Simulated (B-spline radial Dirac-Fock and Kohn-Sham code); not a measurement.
X-ray form factors of californium in several charge states

Model: Dirac-Fock densities. Program: a radial atomic solver.

Configurations: Cf⁶⁹⁺ [Ar] 3d10 4s1; Cf⁷⁰⁺ [Ar] 3d10; Cf⁷¹⁺ [Ar] 3d9; Cf⁷⁴⁺ [Ar] 3d6; Cf⁷⁶⁺ [Ar] 3d4. The first column is f₀ of Cf⁶⁹⁺, the others are differences from it.

```tsv
s (Å⁻¹)	Cf⁶⁹⁺	Δ Cf⁷⁰⁺	Δ Cf⁷¹⁺	Δ Cf⁷⁴⁺	Δ Cf⁷⁶⁺
0	29.000	-1.000	-2.000	-5.000	-7.000
0.1	28.967	-0.994	-1.993	-4.988	-6.986
0.2	28.870	-0.978	-1.972	-4.954	-6.943
0.3	28.708	-0.950	-1.937	-4.897	-6.872
0.4	28.485	-0.913	-1.889	-4.819	-6.775
0.5	28.202	-0.867	-1.829	-4.721	-6.652
0.7	27.470	-0.753	-1.681	-4.472	-6.340
0.9	26.541	-0.620	-1.503	-4.166	-5.952
1.1	25.452	-0.481	-1.311	-3.821	-5.511
1.4	23.601	-0.283	-1.023	-3.271	-4.793
```

Values without a named source are computed, but for edge energies of neutral atoms, which are taken from tables.
